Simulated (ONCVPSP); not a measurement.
## Pseudopotential generation for In: ONCV, PBEsol, scalar-relativistic.

Input for ONCVPSP 4.0.1:

```
# ATOM AND REFERENCE CONFIGURATION
# atsym  z   nc   nv     iexc    psfile
  In 49.00    8    3  -116133      upf
#
#   n    l    f
    1    0    2.00
    2    0    2.00
    2    1    6.00
    3    0    2.00
    3    1    6.00
    3    2   10.00
    4    0    2.00
    4    1    6.00
    4    2   10.00
    5    0    2.00
    5    1    1.00
#
# PSEUDOPOTENTIAL AND OPTIMIZATION
# lmax
    2
#
#   l,   rc,      ep,       ncon, nbas, qcut
    0    2.15    0.00    4    8    2.80
    1    2.20    0.00    4    9    4.20
    2    1.25    0.00    5    9   11.80
#
# LOCAL POTENTIAL
# lloc, lpopt,  rc(5),   dvloc0
    4    5    1.10    0.00
#
# VANDERBILT-KLEINMAN-BYLANDER PROJECTORs
# l, nproj, debl
    0    3    1.30
    1    1    0.50
    2    2    0.70
#
# MODEL CORE CHARGE
# icmod, fcfact, rcfact
    1    0.50    0.00
#
# LOG DERIVATIVE ANALYSIS
# epsh1, epsh2, depsh
   -2.00    5.00    0.02
#
# OUTPUT GRID
# rlmax, drl
    6.00    0.01
#
# TEST CONFIGURATIONS
# ncnf
    4
# nvcnf
#   n    l    f
    3
    4    2   10.00
    5    0    2.00
    5    1    0.00
#
    3
    4    2   10.00
    5    0    1.00
    5    1    0.00
#
    3
    4    2   10.00
    5    0    0.00
    5    1    0.00
#
    3
    4    2    9.00
    5    0    2.00
    5    1    1.00
#
```

Command:

```bash
oncvpsp.x < In.dat > In.out
```

The program printed (shortened: citation, most of the input echo, consistency checks and plot data are left out):

```
ONCVPSP  (Optimized Norm-Conservinng Vanderbilt PSeudopotential)
scalar-relativistic version 4.0.1

#   n    l    f        energy (Ha)
    1    0    2.00    -1.0194076E+03
    2    0    2.00    -1.5264411E+02
    2    1    6.00    -1.3702983E+02
    3    0    2.00    -2.8956103E+01
    3    1    6.00    -2.3843689E+01
    3    2   10.00    -1.5901079E+01
    4    0    2.00    -4.3917621E+00
    4    1    6.00    -2.8671388E+00
    4    2   10.00    -6.8321115E-01
    5    0    2.00    -3.0339436E-01
    5    1    1.00    -9.2565095E-02

Reference configufation results
  iterations    23
  all-electron total energy (Ha)   -5.87895926D+03

Begin loop to  construct optimized pseudo wave functions
and semi-local pseudopoentials for all angular momenta

   Wellstate for l =  0  n =  6
     eigenvalue =   0.9966
     asymptotic potential =   1.4966
     half-point radius =  3.5395

   Wellstate for l =  0  n =  7
     eigenvalue =   2.2966
     asymptotic potential =   2.7966
     half-point radius =  3.9239

Calculating optimized projector #   1

 for l=   0

    Fraction of norm inside rc  0.357011
    Optimizing pswf for qcut=   2.79 a_B^-1,  ecut=   3.90 Ha
    Residual kinetic energy error=  4.58D-03 Ha

    Energy error per electron        Cutoff
         Ha          eV             Ha
         0.01000     0.27211        3.24
         0.00100     0.02721        9.97
         0.00010     0.00272       33.38
         0.00001     0.00027       39.32

Calculating optimized projector #   2

 for l=   0

    Fraction of norm inside rc  0.237290
    Optimizing pswf for qcut=   2.79 a_B^-1,  ecut=   3.90 Ha
    Residual kinetic energy error=  3.49D-02 Ha

    Energy error per electron        Cutoff
         Ha          eV             Ha
         0.01000     0.27211        5.06
         0.00100     0.02721       12.34
         0.00010     0.00272       40.57
         0.00001     0.00027       53.03

Calculating optimized projector #   3

 for l=   0

    Fraction of norm inside rc  0.124662
    Optimizing pswf for qcut=   2.79 a_B^-1,  ecut=   3.90 Ha
    Residual kinetic energy error=  1.56D-01 Ha

    Energy error per electron        Cutoff
         Ha          eV             Ha
         0.01000     0.27211        9.01
         0.00100     0.02721       29.99
         0.00010     0.00272       59.41
         0.00001     0.00027       67.12

Calculating optimized projector #   1

 for l=   1

    Fraction of norm inside rc  0.141621
    Optimizing pswf for qcut=   4.21 a_B^-1,  ecut=   8.85 Ha
    Residual kinetic energy error=  8.49D-06 Ha

    Energy error per electron        Cutoff
         Ha          eV             Ha
         0.01000     0.27211        1.03
         0.00100     0.02721        4.52
         0.00010     0.00272        6.36
         0.00001     0.00027        8.77

   Wellstate for l =  2  n =  5
     eigenvalue =   0.0168
     asymptotic potential =   0.5168
     half-point radius = 82.7470

Calculating optimized projector #   1

 for l=   2

    Fraction of norm inside rc  0.627098
    Optimizing pswf for qcut=  11.79 a_B^-1,  ecut=  69.54 Ha
    Residual kinetic energy error=  2.21D-07 Ha

    Energy error per electron        Cutoff
         Ha          eV             Ha
         0.01000     0.27211       32.88
         0.00100     0.02721       42.35
         0.00010     0.00272       50.55
         0.00001     0.00027       57.23

Calculating optimized projector #   2

 for l=   2

    Fraction of norm inside rc  0.000295
    Optimizing pswf for qcut=  11.79 a_B^-1,  ecut=  69.54 Ha
    Residual kinetic energy error=  3.94D-05 Ha

    Energy error per electron        Cutoff
         Ha          eV             Ha
         0.01000     0.27211        0.04
         0.00100     0.02721        8.72
         0.00010     0.00272       23.54

Construct Vanderbilt / Kleinmman-Bylander projectors

B matrix Hermiticity error, ll=   0
   1   2    9.3145E-05
   1   3   -1.6180E-04
   2   3    9.4065E-05

  Orthonormal projector coefficients  2.8447E+01  7.0956E+00  9.2535E-01

B matrix Hermiticity error, ll=   2
   1   2    5.1583E-06

  Orthonormal projector coefficients  8.9399E-01  3.5502E-01

Model core correction analysis
  based on d2Exc/dn_idn_j

d2excae - all-electron derivatives

   -2.066958D-02   -4.985287D-03   -1.540153D-03
   -5.586469D-03   -8.053340D-03   -2.758812D-03
   -1.973870D-03   -3.303320D-03   -1.190207D-03

d2excps - pseudofunction derivatives with no core correction

   -3.322917D-02   -6.107649D-03   -1.799891D-03
   -6.739576D-03   -8.500850D-03   -2.986566D-03
   -2.255811D-03   -3.559168D-03   -1.280484D-03

rms 2nd derivative error    4.226971E-03

Polynomial model core charge

d2excps - pseudofunction derivatives with core correction

   -2.167391D-02   -5.263925D-03   -1.607930D-03
   -5.865031D-03   -7.985041D-03   -2.824775D-03
   -2.041614D-03   -3.369345D-03   -1.218302D-03

rms 2nd derivative error    3.632058E-04

Pseudoatom total energy  -57.446767

Diagnostic tests using Vanderbilt-Kleinman-Bylander pseudopotentials
  1 or more projectors used as specified by nproj input data

   l    rcore       rmatch      e in        delta e   norm test  slope test

   0   2.1608987   2.2265082  -0.3033944  -0.0000011   1.0000309   1.0000637
   0   2.1608987   2.2265082   0.9966056   0.0000006   1.0001728   1.0001728
   0   2.1608987   2.2265082   2.2966056   0.0000127   1.0002392   1.0002392

   1   2.2000287   2.2668263  -0.0925651   0.0000007   1.0000048   1.0000007

   2   1.2537708   1.2918380  -0.6832111   0.0000091   1.0001525   1.0001938
   2   1.2537708   1.2918380   0.0167889   0.0000310   1.0002838   1.0002838

 Testing for bound ghosts
   n   l    E NL Schr. Eq   E Basis Diag.   E Cutoff

       0                       -1.433790     74.31  WARNING - GHOST(-)
   1   0       -0.303395       -0.300352     74.31

       1                       -2.896455     61.97  WARNING - GHOST(-)
   2   1       -0.092564       -0.072592     61.97

   3   2       -0.683202       -0.679673    281.88

 Testing for highly-localized positive-energy ghosts
       l    <radius>/rc     E Basis Diag.   E Cutoff

       0        0.873892        6.334692     74.31  WARNING - GHOST(+)

       0        0.832527       36.534819     74.31  WARNING - GHOST(+)

       0        0.427007       63.473969     74.31  WARNING - GHOST(+)

Test configuration 0

   n   l     f        eae           eps        diff
   1   0  2.0000-1019.40761913
   2   0  2.0000 -152.64411372
   2   1  6.0000 -137.02982761
   3   0  2.0000  -28.95610255
   3   1  6.0000  -23.84368892
   3   2 10.0000  -15.90107911
   4   0  2.0000   -4.39176215
   4   1  6.0000   -2.86713883
   4   2 10.0000   -0.68321115   -0.68320204    9.11D-06
   5   0  2.0000   -0.30339436   -0.30339544   -1.09D-06
   5   1  1.0000   -0.09256510   -0.09256438    7.18D-07

    Total energies and differences
      AE_ref= -5.87895926D+03  AE_tst= -5.87895926D+03  dif=  0.00D+00
      PS_ref= -5.74467672D+01  PS_tst= -5.74467672D+01  dif=  2.13D-14
      PSP excitation error= -2.13D-14

Test configuration 1

   n   l     f        eae           eps        diff
   1   0  2.0000-1019.68471427
   2   0  2.0000 -152.91972219
   2   1  6.0000 -137.30561248
   3   0  2.0000  -29.23151683
   3   1  6.0000  -24.11911570
   3   2 10.0000  -16.17643339
   4   0  2.0000   -4.66723114
   4   1  6.0000   -3.14276947
   4   2 10.0000   -0.95816426   -0.95666694    1.50D-03
   5   0  2.0000   -0.55067969   -0.55082200   -1.42D-04

    Total energies and differences
      AE_ref= -5.87895926D+03  AE_tst= -5.87876225D+03  dif=  1.97D-01
      PS_ref= -5.74467672D+01  PS_tst= -5.72496423D+01  dif=  1.97D-01
      PSP excitation error= -1.07D-04

Test configuration 2

   n   l     f        eae           eps        diff
   1   0  2.0000-1020.07826047
   2   0  2.0000 -153.30848233
   2   1  6.0000 -137.69465291
   3   0  2.0000  -29.62076291
   3   1  6.0000  -24.50835194
   3   2 10.0000  -16.56537994
   4   0  2.0000   -5.05673709
   4   1  6.0000   -3.53224570
   4   2 10.0000   -1.34262544   -1.33973506    2.89D-03
   5   0  1.0000   -0.87037511   -0.87128344   -9.08D-04

    Total energies and differences
      AE_ref= -5.87895926D+03  AE_tst= -5.87805377D+03  dif=  9.05D-01
      PS_ref= -5.74467672D+01  PS_tst= -5.65405659D+01  dif=  9.06D-01
      PSP excitation error= -7.07D-04

Test configuration 3

psatom: WARNING lschvkbb convergence error n,l,iter=   2   1   4
ea(ii),et,emin,emax -1.001698E-01 -1.101867E-01 -1.101867E-01 -1.101867E-01
run_config: WARNING for fully non-local PS atom, stg. 1
 WARNING no output for configuration 4

Test configuration 4

psatom: WARNING lschvkbb convergence error n,l,iter=   2   1  40
ea(ii),et,emin,emax -2.876487E-01 -2.939075E-01 -2.939075E-01 -2.939075E-01
run_config: WARNING for fully non-local PS atom, stg. 1
 WARNING no output for configuration 5
```

Note: ghosts flagged at negative energy: s at -39.0 eV, p at -78.8 eV; GHOST(+) flagged for s at 172.4 eV. A true bound ghost makes a file unfit for plane-wave use.

The run took about 3.8 s on one core of a shared server CPU.
